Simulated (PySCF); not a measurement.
Members of one series of related molecules.

All values: PBE0/def2-SVPD (PySCF) at GFN2-xTB geometries, gas phase, one conformer each. Core orbitals are frozen in the response; Δα² is half the sum of the squared differences of the principal polarisabilities.

Question: Rank by polarisability anisotropy Δα, lowest first.
A. `[CH3:1][CH2:2][NH:3][CH2:4][SiH2:5][C:6]#[N:7]` with C1–C2–N3–C4 -63°, C2–N3–C4–Si5 -66°, N3–C4–Si5–C6 82°
B. `[CH2:1]=[CH:2][CH2:3][NH:4][CH2:5][SiH2:6][C:7]#[N:8]` with C1–C2–C3–N4 -131°, C2–C3–N4–C5 180°, C3–N4–C5–Si6 -64°, N4–C5–Si6–C7 75°
C. `[H]/[N:8]=[CH:7]\[CH2:6][NH:5][CH2:4][SiH2:3][C:2]#[N:1]` with C2–Si3–C4–N5 -179°, Si3–C4–N5–C6 -176°, C4–N5–C6–C7 175°, N5–C6–C7–N8 -13°
D. `[CH:1]#[C:2][CH2:3][NH:4][CH2:5][SiH2:6][C:7]#[N:8]` with C2–C3–N4–C5 -78°, C3–N4–C5–Si6 65°, N4–C5–Si6–C7 44°

Answer: A (2.75 Å³), D (3.04 Å³), B (4.18 Å³), C (6.47 Å³).

Question: Rank by HOMO–LUMO gap, lowest first.
A. `[H]/N=C\CNC[SiH2]C#N`
B. `N#C[SiH2]CNCC#C`
C. `C=CCNC[SiH2]C#N`

Answer: C (6.12 eV), B (6.30 eV), A (6.76 eV).

Question: Rank by dipole moment, lowest first.
A. `[H]/[N:8]=[CH:7]\[CH2:6][NH:5][CH2:4][SiH2:3][C:2]#[N:1]` with C2–Si3–C4–N5 -179°, Si3–C4–N5–C6 -176°, C4–N5–C6–C7 175°, N5–C6–C7–N8 -13°
B. `[CH:1]#[C:2][CH2:3][NH:4][CH2:5][SiH2:6][C:7]#[N:8]` with C2–C3–N4–C5 -78°, C3–N4–C5–Si6 65°, N4–C5–Si6–C7 44°
C. `[CH3:1][CH2:2][NH:3][CH2:4][SiH2:5][C:6]#[N:7]` with C1–C2–N3–C4 -63°, C2–N3–C4–Si5 -66°, N3–C4–Si5–C6 82°

Answer: A (2.08 D), B (3.42 D), C (3.72 D).

All values together:

| SMILES | formula | μ (D) | HOMO (eV) | LUMO (eV) | α (Å³) | Δα (Å³) | electrons | α per electron (Å³) |
| --- | --- | --- | --- | --- | --- | --- | --- | --- |
| C#CCNC[SiH2]C#N | C5H8N2Si | 3.42 | -6.78 | -0.48 | 13.72 | 3.04 | 66 | 0.208 |
| [H]/N=C\CNC[SiH2]C#N | C4H9N3Si | 2.08 | -7.41 | -0.65 | 13.91 | 6.47 | 68 | 0.205 |
| CCNC[SiH2]C#N | C4H10N2Si | 3.72 | -6.70 | -0.43 | 12.65 | 2.75 | 62 | 0.204 |
| C=CCNC[SiH2]C#N | C5H10N2Si | 3.55 | -6.69 | -0.57 | 14.68 | 4.18 | 68 | 0.216 |

Conformers: `[CH:1]#[C:2][CH2:3][NH:4][CH2:5][SiH2:6][C:7]#[N:8]` with C2–C3–N4–C5 -78°, C3–N4–C5–Si6 65°, N4–C5–Si6–C7 44°; `[H]/[N:8]=[CH:7]\[CH2:6][NH:5][CH2:4][SiH2:3][C:2]#[N:1]` with C2–Si3–C4–N5 -179°, Si3–C4–N5–C6 -176°, C4–N5–C6–C7 175°, N5–C6–C7–N8 -13°; `[CH3:1][CH2:2][NH:3][CH2:4][SiH2:5][C:6]#[N:7]` with C1–C2–N3–C4 -63°, C2–N3–C4–Si5 -66°, N3–C4–Si5–C6 82°; `[CH2:1]=[CH:2][CH2:3][NH:4][CH2:5][SiH2:6][C:7]#[N:8]` with C1–C2–C3–N4 -131°, C2–C3–N4–C5 180°, C3–N4–C5–Si6 -64°, N4–C5–Si6–C7 75°.

Run times: 4 timed runs behind this (TDDFT PBE0/def2-SVPD; inputs of 16 to 18 atoms) took 50 s to 2.6 min of wall time each, on one thread of various Arm Neoverse and Intel Xeon processors. The hosts were shared with other jobs, which can slow a run.
